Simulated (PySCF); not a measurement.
Point-charge models of `C(#C)/C(C#N)=C\CC(=C)C` against its computed dipole.

Coordinates (GFN2-xTB, Å) and charges (e) from the PBE0/pcSseg-1 density (PySCF):

```json
{"atom": "C1", "x": "2.567", "y": "0.119", "z": "2.037", "Mulliken": "-0.3415", "IAO": "-0.2042", "Hirshfeld": "-0.0791", "ESP-fitted": "-0.5072"}
{"atom": "C2", "x": "2.198", "y": "0.297", "z": "0.909", "Mulliken": "+0.4466", "IAO": "-0.0292", "Hirshfeld": "-0.0325", "ESP-fitted": "+0.2626"}
{"atom": "C3", "x": "1.786", "y": "0.546", "z": "-0.425", "Mulliken": "-0.3528", "IAO": "-0.0726", "Hirshfeld": "+0.0150", "ESP-fitted": "-0.3439"}
{"atom": "C4", "x": "2.558", "y": "1.517", "z": "-1.113", "Mulliken": "+0.1563", "IAO": "+0.1482", "Hirshfeld": "+0.0783", "ESP-fitted": "+0.4676"}
{"atom": "N5", "x": "3.182", "y": "2.304", "z": "-1.665", "Mulliken": "-0.2379", "IAO": "-0.2316", "Hirshfeld": "-0.2140", "ESP-fitted": "-0.4669"}
{"atom": "C6", "x": "0.753", "y": "-0.068", "z": "-1.026", "Mulliken": "+0.0095", "IAO": "-0.0616", "Hirshfeld": "+0.0151", "ESP-fitted": "+0.1011"}
{"atom": "C7", "x": "-0.123", "y": "-1.076", "z": "-0.365", "Mulliken": "-0.0764", "IAO": "-0.2719", "Hirshfeld": "-0.0642", "ESP-fitted": "-0.4454"}
{"atom": "C8", "x": "-1.499", "y": "-0.479", "z": "-0.168", "Mulliken": "-0.4742", "IAO": "+0.0378", "Hirshfeld": "+0.0212", "ESP-fitted": "+0.4025"}
{"atom": "C9", "x": "-2.503", "y": "-0.755", "z": "-0.983", "Mulliken": "-0.0479", "IAO": "-0.3383", "Hirshfeld": "-0.1122", "ESP-fitted": "-0.6450"}
{"atom": "C10", "x": "-1.619", "y": "0.456", "z": "0.995", "Mulliken": "-0.1352", "IAO": "-0.4258", "Hirshfeld": "-0.1177", "ESP-fitted": "-0.5968"}
{"atom": "H11", "x": "2.882", "y": "-0.050", "z": "3.023", "Mulliken": "+0.0534", "IAO": "+0.2107", "Hirshfeld": "+0.1017", "ESP-fitted": "+0.3382"}
{"atom": "H12", "x": "0.500", "y": "0.199", "z": "-2.044", "Mulliken": "+0.1121", "IAO": "+0.1734", "Hirshfeld": "+0.0639", "ESP-fitted": "+0.1315"}
{"atom": "H13", "x": "-0.198", "y": "-1.958", "z": "-1.005", "Mulliken": "+0.1428", "IAO": "+0.1605", "Hirshfeld": "+0.0560", "ESP-fitted": "+0.1689"}
{"atom": "H14", "x": "0.301", "y": "-1.364", "z": "0.600", "Mulliken": "+0.1492", "IAO": "+0.1554", "Hirshfeld": "+0.0441", "ESP-fitted": "+0.1708"}
{"atom": "H15", "x": "-2.396", "y": "-1.433", "z": "-1.814", "Mulliken": "+0.1016", "IAO": "+0.1444", "Hirshfeld": "+0.0437", "ESP-fitted": "+0.2158"}
{"atom": "H16", "x": "-3.478", "y": "-0.318", "z": "-0.850", "Mulliken": "+0.1083", "IAO": "+0.1499", "Hirshfeld": "+0.0463", "ESP-fitted": "+0.2255"}
{"atom": "H17", "x": "-0.861", "y": "1.236", "z": "0.936", "Mulliken": "+0.1409", "IAO": "+0.1529", "Hirshfeld": "+0.0395", "ESP-fitted": "+0.1793"}
{"atom": "H18", "x": "-1.460", "y": "-0.085", "z": "1.927", "Mulliken": "+0.1279", "IAO": "+0.1520", "Hirshfeld": "+0.0464", "ESP-fitted": "+0.1698"}
{"atom": "H19", "x": "-2.601", "y": "0.920", "z": "1.023", "Mulliken": "+0.1176", "IAO": "+0.1499", "Hirshfeld": "+0.0487", "ESP-fitted": "+0.1716"}
```

Q: Form Σ q r in debye for every column and set it beside the full dipole.

A: The full density gives (-2.91, -2.91, 1.99) D, 4.57 D in size; dipole vectors point from the negative to the positive end.

```json
{"scheme": "Mulliken", "μx": "-3.95", "μy": "-2.40", "μz": "0.93", "size (D)": "4.72", "share of the full size (%)": "103", "angle to the full dipole (°)": "19"}
{"scheme": "IAO", "μx": "-2.46", "μy": "-2.33", "μz": "1.39", "size (D)": "3.66", "share of the full size (%)": "80", "angle to the full dipole (°)": "4"}
{"scheme": "Hirshfeld", "μx": "-2.10", "μy": "-2.14", "μz": "1.32", "size (D)": "3.27", "share of the full size (%)": "72", "angle to the full dipole (°)": "2"}
{"scheme": "ESP-fitted", "μx": "-2.94", "μy": "-2.94", "μz": "1.99", "size (D)": "4.61", "share of the full size (%)": "101", "angle to the full dipole (°)": "0"}
```

Q: Which set comes closest?

A: Length of the difference vector: ESP-fitted 0.04 D, IAO 0.95 D, Hirshfeld 1.30 D, Mulliken 1.57 D. Closest: ESP-fitted. ESP charges are fitted to the potential around the molecule, whose slowest-falling term is the dipole's. 

Q: What is left for the Hirshfeld atoms' own dipoles?

A: The shares of the density sum to the whole, so what Σ q r misses lies in dipoles about the nuclei. The atomic dipoles sum to (-2.91, -2.91, 1.99) − (-2.10, -2.14, 1.32) = (-0.81, -0.77, 0.67) D, 1.30 D in size.

Q: With the origin at the mean of the coordinates, (-0.001, 0.000, 0.000) Å, which are the largest single terms, by size, of the ESP-fitted dipole along the direction of the full one?

A: N5 +9.46, C4 -6.91, C9 -5.10, C10 -3.36, C3 +2.76 D; all 19 atoms together +4.61 D. The single terms depend on the origin, their sum doesn't.

Q: Give the size of the full dipole in other units.

A: 4.57 D = 1.798 au = 0.951 e·Å = 15.24 × 10⁻³⁰ C·m.

The structure is a single GFN2-xTB conformer in the gas phase; no vibrational or solvent corrections.

These values come from a run that also computed NMR shieldings. Hardware: Arm Neoverse V2, one thread, no GPU (shared host). Cost: 36 s wall.

Conformer computed: `[CH:1]#[C:2]/[C:3]([C:4]#[N:5])=[CH:6]\[CH2:7][C:8](=[CH2:9])[CH3:10]`: C3–C6–C7–C8 111°, C6–C7–C8–C9 100°.
